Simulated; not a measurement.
`C=[CH][ZnH]` + `O[SiH2]F` → `F[SiH2][O][ZnH]` + `C=C`  (ligand exchange at a Zn–C bond)

Computed with an electronic-structure code on PBE0-D4/def2-TZVP structures; ΔE is electronic, products minus reactants. CCSD(T)/CBS is the MP2 limit (def2-TZVPP, def2-QZVPP) plus CCSD(T) − MP2 in def2-TZVPP, frozen cores. This one scheme is used for every species. DFT in def2-TZVPP. HSE06 is defined as in plane-wave codes. Scalar relativity is left out up to krypton. Each species was taken in one conformer, which may not be the lowest.

`C=[CH][ZnH]`:

Cartesian coordinates in Å:
```
C -1.014 0.501 -0.403
C 0.062 -0.283 -0.473
Zn 1.358 -0.466 0.945
H -1.246 1.105 0.471
H -1.729 0.584 -1.221
H 0.187 -0.839 -1.403
H 2.383 -0.603 2.085
```

`O[SiH2]F`:

```xyz
6

O    -0.609   -0.216    1.097
Si    0.230   -0.118   -0.297
F     1.337    1.030   -0.218
H    -1.232    0.478    1.315
H     0.919   -1.412   -0.459
H    -0.645    0.238   -1.438
```

`F[SiH2][O][ZnH]`:

```xyz
7

F    -1.163   -0.578   -1.415
Si    0.121   -0.992   -0.543
O     0.469    0.162    0.513
Zn   -0.025    1.751    1.124
H    -0.235   -2.257    0.145
H     1.232   -1.188   -1.506
H    -0.399    3.102    1.683
```

`C=C`:

Z-matrix (Å, degrees):
```
C
C 1 1.323
H 1 1.085 2 121.7
H 1 1.085 2 121.7 3 -180.0
H 2 1.085 1 121.7 3 -0.0
H 2 1.085 1 121.7 3 -180.0
```

CCSD(T)/CBS gives -24.1 kcal/mol.

Question: Another level gave -20.1 kcal/mol. Which?
A. HSE06-D4/def2-TZVPP
B. LC-ωPBE/def2-TZVPP
C. CAM-B3LYP-D4/def2-TZVPP
D. LDA (SPW92)/def2-TZVPP

Answer: D. LDA (SPW92) -20.1, CAM-B3LYP-D4 -24.3, HSE06-D4 -21.6, LC-ωPBE -22.8 kcal/mol.

Largest T1 diagnostic among the species: 0.015.

At CCSD(T), def2-SVP lies −2.9 kcal/mol from the extrapolated value and def2-TZVPP +0.7 kcal/mol. Leaving LDA and LC-ωPBE aside and taking each functional with its dispersion term where it has one, the values, not all of them listed here, spread over 4.8 kcal/mol, from BHLYP-D4 to revPBE-D4. From BLYP to BHLYP (50 % exact exchange), in def2-TZVPP and without D4, ΔE moves by −2.4 kcal/mol.

Wall times of runs on species here (6 to 7 atoms): CCSD(T)/def2-SVP single point (2 runs), 0.35 to 0.85 s each; PBE-D4/def2-TZVPP single point (4 runs), 0.65 to 2.8 s each; LC-wPBE/def2-TZVPP single point (3 runs), 0.65 to 2.7 s each; B3LYP-D4/def2-TZVPP single point (4 runs), 0.85 to 4.6 s each; MP2/def2-QZVPP single point, 7.5 s; PBE0-D4/def2-TZVP vibrational analysis (4 runs), 12 to 89 s each. They ran on 2 threads of various AMD EPYC and Arm Neoverse processors (where recorded). Some hosts were shared, and the program was a development build.
